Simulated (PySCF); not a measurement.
# Correlation energy of P³⁺ (phosphorus, charge +3)

[Ne] 3s2, closed-shell 1S. Calculation: PySCF 2.14, in dyall-acv3z (19s12p6d4f, 113 functions); scalar relativity by spin-free X2C-1e. Frozen: [Ne]; 2 electrons correlated; the 23 highest virtual orbitals of each spin left out.

With two correlated electrons CCSD is exact within the correlated space (frozen core and kept virtual orbitals).

```json
{"level": "CCSD", "correlation energy (mhartree)": "-50.08"}
```

Diagnostics: T1 = 0.0049, D1 = 0.0069, largest double amplitude 0.113.

Cost of the coupled-cluster step: of the order of 4 core-seconds, for 2 correlated electrons.
